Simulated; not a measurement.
Harmonic frequencies (cm⁻¹) at PBE0-D4/def2-TZVP from the program: 139, 268, 305, 367, 704, 769, 828, 841, 947, 979, 2292, 3515.

Each molecule was computed in one conformer, which needn't be the lowest.

Task: Which molecule is it?
A. `[NH][SiH](F)F`•
B. `N[Si](F)F`•
C. `N[Si](F)F`•
D. `[NH2][Ge]([F])[Cl]`•

Result: A.

Wall times of runs on species here: PBE0-D4/def2-TZVP vibrational analysis (3 runs), 55 s to 2.9 min each. They ran on 2 threads of AMD EPYC 7R13 (where recorded). Some shared hosts; development build.
